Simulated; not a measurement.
`C[B](F)[GeH3]` + `C=C[Si@H](O)[Si@@H](O)Cl` → `C[B](Cl)[GeH3]` + `C=C[Si@@H](O)[Si@@H](O)F`  (redistribution)

Computed with an electronic-structure code on PBE0-D4/def2-TZVP structures; ΔE is electronic, products minus reactants. CCSD(T)/CBS adds triple-zeta CCSD(T) − MP2 to the extrapolated MP2 energy (def2 sets, frozen cores). Functionals use def2-TZVPP. B3LYP here is the variant with VWN-RPA as its local correlation; programs differ in this. For Ge outer-core shells are correlated without core-valence functions, which leaves a few kJ/mol of doubt a bond. Scalar relativity is left out up to krypton. One conformer a species, not always the lowest.

```json
{"level": "r2SCAN-D4", "ΔE (kcal/mol)": "1.4", "difference from CCSD(T)/CBS": "0.8"}
{"level": "PBE0-D4", "ΔE (kcal/mol)": "2.1", "difference from CCSD(T)/CBS": "1.5"}
{"level": "B3LYP-D4", "ΔE (kcal/mol)": "1.8", "difference from CCSD(T)/CBS": "1.2"}
{"level": "ωB97X-V", "ΔE (kcal/mol)": "1.8", "difference from CCSD(T)/CBS": "1.2"}
{"level": "ωB97M-V", "ΔE (kcal/mol)": "2.1", "difference from CCSD(T)/CBS": "1.5"}
{"level": "r2SCAN", "ΔE (kcal/mol)": "1.2", "difference from CCSD(T)/CBS": "0.6"}
{"level": "PBE0", "ΔE (kcal/mol)": "1.8", "difference from CCSD(T)/CBS": "1.2"}
{"level": "B3LYP", "ΔE (kcal/mol)": "1.3", "difference from CCSD(T)/CBS": "0.7"}
{"level": "MP2/def2-TZVPP", "ΔE (kcal/mol)": "0.3", "difference from CCSD(T)/CBS": "-0.3"}
{"level": "SCS-MP2/def2-TZVPP", "ΔE (kcal/mol)": "0.4", "difference from CCSD(T)/CBS": "-0.2"}
{"level": "CCSD(T)/def2-TZVPP", "ΔE (kcal/mol)": "0.9", "difference from CCSD(T)/CBS": "0.3"}
{"level": "HF/def2-QZVPP", "ΔE (kcal/mol)": "1.2", "difference from CCSD(T)/CBS": "0.6"}
{"level": "MP2/def2-QZVPP", "ΔE (kcal/mol)": "0.1", "difference from CCSD(T)/CBS": "-0.5"}
{"level": "SCS-MP2/def2-QZVPP", "ΔE (kcal/mol)": "0.2", "difference from CCSD(T)/CBS": "-0.4"}
{"level": "MP2/CBS(def2)", "ΔE (kcal/mol)": "0.1", "difference from CCSD(T)/CBS": "-0.5"}
{"level": "CCSD/CBS(def2)", "ΔE (kcal/mol)": "0.6", "difference from CCSD(T)/CBS": "0.0"}
{"level": "CCSD(T)/CBS", "ΔE (kcal/mol)": "0.6", "difference from CCSD(T)/CBS": "0"}
```

Largest T1 diagnostic among the species: 0.013.

CCSD(T)/CBS has its own doubt, a few kJ/mol and more with outer-core shells, so smaller differences from it don't rank the levels.

Wall times of runs on species here (10 to 14 atoms): PBE0-D4/def2-TZVPP single point (4 runs), 1.2 to 3.1 s each on 2 to 4 threads, plus one NVIDIA H100 GPU for 2 of the runs; wB97X-V/def2-TZVPP single point (4 runs), 2.6 to 8.5 s each on 2 to 4 threads, plus one NVIDIA H100 GPU for 2 of the runs; MP2/def2-QZVPP single point (4 runs), 3.9 to 23 s each on 2 to 4 threads, plus one NVIDIA H100 GPU for 2 of the runs; PBE0-D4/def2-TZVP vibrational analysis (2 runs), 53 s to 2.2 min each on 4 threads. They ran on various AMD EPYC and Arm Neoverse processors. The hosts and some GPUs were shared, so the times are rough. The program was a development build.
